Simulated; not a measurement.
The numbers below are computed, except where a source is named.
Numerical settings for neutral curium, [Rn] 5f7 6d1 7s2. Code: a radial shooting solver on a logarithmic mesh with Libxc functionals. Model: scalar-relativistic Kohn-Sham, LDA (Slater exchange, Perdew-Wang correlation), spin-unpolarised, spherical densities, finite nucleus; Fermi nuclear charge, rms radius 5.8153 fm. The defaults (mesh step 0.008 in ln r, mesh end at 40 bohr or more with all orbitals vanishing there, Anderson mixing 0.5 over 9 steps, residual threshold near 1e-9 with the energy settled to 1e-9 hartree or 1e-11 of itself, here a cap of 97 iterations) give E = -31184.070 hartree and 6d at -2.186 eV in 15 iterations. Run on one thread of a shared host, so times are rough (Arm Neoverse N1): 0.24 s of CPU time, 0.24 s wall, 15 iterations on 2440 mesh points. Changes against that run (0 stands for a change within the tolerance of the run):

| setting | iterations | converged | E (mhartree) | e(6d) (meV) | CPU (s) |
|---|---|---|---|---|---|
| mesh step in ln r 0.012 | 15 | yes | 0 | 0 | 0.17 |
| mesh step in ln r 0.003 | 15 | yes | 0 | 0 | 0.62 |
| mesh step in ln r 0.03 | 15 | yes | +0.0309 | 0 | 0.08 |
| mesh end (bohr) 1 | 13 | level above zero | +5.49e+05 | +1.18e+06 | 0.17 |
| mesh end (bohr) 12 | 15 | yes | +0.239 | +24.1 | 0.23 |
| residual threshold 0.01 | 10 | yes | 0 | +0.508 | 0.19 |
| residual threshold 1e-13 | 23 | yes | 0 | 0 | 0.3 |
| mixing 0.01 | 30 | yes | 0 | 0 | 0.47 |
| linear mixing, mixing 1 | 97 | no | +5.72e+05 | -1.16e+06 | 4.8 |
| linear mixing, mixing 0.05 | 97 | no | -14.8 | -12.3 | 1.4 |
| mixing history 2 | 23 | yes | 0 | 0 | 0.33 |
| iteration cap 5 | 5 | no | +5.55 | -43.3 | 0.1 |

Settled on a wrong energy, with an occupied level pushed above zero by the early mesh end: mesh end (bohr) 1 (+549 hartree). Apart from these: no run marked as converged misses the energy by more than 1 mhartree. A mesh that ends early acts as a hard wall.
